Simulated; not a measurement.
`OC#[C][GeH3]` + H₂S → `[SH][GeH3]` + `C#CO` at 400 K and 1 bar (ligand exchange at a Ge–C bond).

Calculated with an electronic-structure code (gas phase, PBE0-D4/def2-TZVP geometries, no zero-point term in ΔE). CCSD(T)/CBS adds triple-zeta CCSD(T) − MP2 to the extrapolated MP2 energy (def2 sets, frozen cores). This one scheme is used for every species. For Ge outer-core shells are correlated without core-valence functions, which leaves a few kJ/mol of doubt a bond. Scalar relativity is left out up to krypton. One conformer a species, not always the lowest.

| species | CCSD(T)/CBS energy (Eh) | H − E (kJ/mol) | S (J/(mol·K)) |
| --- | --- | --- | --- |
| `OC#[C][GeH3]` | -2229.70457 | 152.3 | 369.5 |
| H₂S | -398.97279 | 53.4 | 215.9 |
| `[SH][GeH3]` | -2476.30083 | 106.6 | 308.1 |
| `C#CO` | -152.38380 | 102.4 | 264.4 |

H − E and S are ideal-gas, rigid-rotor, harmonic terms from PBE0-D4/def2-TZVP, for one conformer and one mirror image of each species. 1 Eh = 2625.50 kJ/mol, R = 8.31446 J/(mol·K).

Task: By hand: ΔE, ΔH, ΔS and ΔG.

Result: ΔE = (-2476.30083) + (-152.38380) − (-2229.70457) − (-398.97279) = -0.00727 Eh = -19.1 kJ/mol. Δ(H − E) = 106.6 + 102.4 − 152.3 − 53.4 = 3.3, so ΔH = -15.8 kJ/mol. ΔS = 308.1 + 264.4 − 369.5 − 215.9 = -12.9 J/(mol·K). ΔG = -15.8 − 400 × (-12.9)/1000 = -10.6 kJ/mol.

Task: By hand: the equilibrium constant, and the temperature at which ΔG would vanish if ΔH and ΔS stayed fixed.

Result: log₁₀ K = −ΔG/(RT ln 10) = 1.4. ΔG = 0 at ΔH/ΔS = 1225 K, though so small a ΔS makes that figure unsure.

The number of gas molecules stays the same, so ΔS is small and ΔH decides. A doubt of 5 kJ/mol in ΔE shifts log₁₀ K by 0.7 here. Other conformers and mirror images would add mixing entropy, several J/(mol·K) or more a flexible species. Modes under 60 cm⁻¹, often nearly free rotors, make the harmonic entropy too high. These are equilibria of isolated gas molecules and say nothing of rates. Largest T1 diagnostic: 0.013 (customary marks: 0.02 for closed shells, 0.045 for open ones).

Wall-clock times of runs on species here (3 to 8 atoms): PBE0-D4/def2-TZVP relaxation (4 runs), 0.6 to 25 s each; PBE0-D4/def2-TZVP vibrational analysis (4 runs), 2.9 s to 2.1 min each. They ran on 2 to 4 threads of Arm Neoverse V2 (where recorded). Some hosts were shared, so the times are rough. The program was a development build.
